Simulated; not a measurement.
The flerovium ion Fl14+, configuration [Rn] 5f13 6d1 (not the ground configuration).

Method: scalar-relativistic Kohn-Sham, PBEsol, spin-polarised, spherical densities, finite nucleus; open shells are filled with parallel spins first (spin-orbit coupling, left out, can overturn this in heavy ions); Fermi nuclear charge, rms radius 6.1 fm (estimated from 0.836 A^(1/3) + 0.57 fm); computed with a radial shooting solver on a logarithmic mesh with Libxc functionals.

Energy parts (eV):
| part | energy |
|---|---|
| total | -1337786.32 |
| kinetic | 1799868.18 |
| electron-nucleus | -3566787.95 |
| Hartree | 447798.10 |
| exchange-correlation | -18664.65 |

Orbitals (lengths in bohr, moments of r in powers of bohr):
[
 {"orbital": "1s down", "occ.": "1", "eigenvalue (eV)": "-202015.6", "<1/r>": "196.2"},
 {"orbital": "1s up", "occ.": "1", "eigenvalue (eV)": "-202015.6", "<1/r>": "196.2"},
 {"orbital": "2s up", "occ.": "1", "eigenvalue (eV)": "-41700.69", "<1/r>": "46.31"},
 {"orbital": "2s down", "occ.": "1", "eigenvalue (eV)": "-41700.59", "<1/r>": "46.31"},
 {"orbital": "2p up", "occ.": "3", "eigenvalue (eV)": "-30980.54", "<1/r>": "32.16"},
 {"orbital": "2p down", "occ.": "3", "eigenvalue (eV)": "-30980.44", "<1/r>": "32.16"},
 {"orbital": "3s up", "occ.": "1", "eigenvalue (eV)": "-11410.13", "<1/r>": "16.40"},
 {"orbital": "3s down", "occ.": "1", "eigenvalue (eV)": "-11409.80", "<1/r>": "16.40"},
 {"orbital": "3p up", "occ.": "3", "eigenvalue (eV)": "-8557.940", "<1/r>": "12.60"},
 {"orbital": "3p down", "occ.": "3", "eigenvalue (eV)": "-8557.564", "<1/r>": "12.60"},
 {"orbital": "3d up", "occ.": "5", "eigenvalue (eV)": "-6890.615", "<1/r>": "11.29"},
 {"orbital": "3d down", "occ.": "5", "eigenvalue (eV)": "-6890.273", "<1/r>": "11.29"},
 {"orbital": "4s up", "occ.": "1", "eigenvalue (eV)": "-3465.907", "<1/r>": "7.159"},
 {"orbital": "4s down", "occ.": "1", "eigenvalue (eV)": "-3465.624", "<1/r>": "7.158"},
 {"orbital": "4p up", "occ.": "3", "eigenvalue (eV)": "-2543.448", "<1/r>": "5.743"},
 {"orbital": "4p down", "occ.": "3", "eigenvalue (eV)": "-2543.206", "<1/r>": "5.742"},
 {"orbital": "4d up", "occ.": "5", "eigenvalue (eV)": "-1909.644", "<1/r>": "5.125"},
 {"orbital": "4d down", "occ.": "5", "eigenvalue (eV)": "-1909.368", "<1/r>": "5.125"},
 {"orbital": "4f up", "occ.": "7", "eigenvalue (eV)": "-1330.398", "<1/r>": "4.759"},
 {"orbital": "4f down", "occ.": "7", "eigenvalue (eV)": "-1330.027", "<1/r>": "4.759"},
 {"orbital": "5s up", "occ.": "1", "eigenvalue (eV)": "-1095.917", "<1/r>": "3.406"},
 {"orbital": "5s down", "occ.": "1", "eigenvalue (eV)": "-1095.003", "<1/r>": "3.407"},
 {"orbital": "5p up", "occ.": "3", "eigenvalue (eV)": "-785.8634", "<1/r>": "2.763"},
 {"orbital": "5p down", "occ.": "3", "eigenvalue (eV)": "-784.8077", "<1/r>": "2.763"},
 {"orbital": "5d up", "occ.": "5", "eigenvalue (eV)": "-551.8894", "<1/r>": "2.372"},
 {"orbital": "5d down", "occ.": "5", "eigenvalue (eV)": "-550.7899", "<1/r>": "2.373"},
 {"orbital": "6s up", "occ.": "1", "eigenvalue (eV)": "-394.7265", "<1/r>": "1.621"},
 {"orbital": "6s down", "occ.": "1", "eigenvalue (eV)": "-393.4851", "<1/r>": "1.622"},
 {"orbital": "5f up", "occ.": "7", "eigenvalue (eV)": "-337.5717", "<1/r>": "1.978"},
 {"orbital": "5f down", "occ.": "6", "eigenvalue (eV)": "-336.4130", "<1/r>": "1.979"},
 {"orbital": "6p up", "occ.": "3", "eigenvalue (eV)": "-300.5713", "<1/r>": "1.308"},
 {"orbital": "6p down", "occ.": "3", "eigenvalue (eV)": "-299.1066", "<1/r>": "1.309"},
 {"orbital": "6d up", "occ.": "1", "eigenvalue (eV)": "-224.7167", "<1/r>": "1.083"},
 {"orbital": "6d down", "occ.": "0", "eigenvalue (eV)": "-223.1514", "<1/r>": "1.083"}
]

The highest occupied level is 6d up at -224.72 eV. The electron density at the nucleus is 4.88e+07 e/bohr^3 (large components only). Summed over all electrons, <r^2> = 24.80 bohr^2, which gives a Langevin (diamagnetic) susceptibility term of -19.6 x 10^-6 cm^3/mol. Spin moment in Bohr magnetons: 2. The spin density at the nucleus is -117.51 e/bohr^3 (1s -1.04, 2s -13.52, 3s -24.38, 4s 28.28, 5s -58.06, 6s -48.78). The density falls to 0.001 e/bohr^3 at r = 2.26 bohr.

Time and hardware: the calculation behind this took 0.45 s of wall time on one thread (processor not recorded).
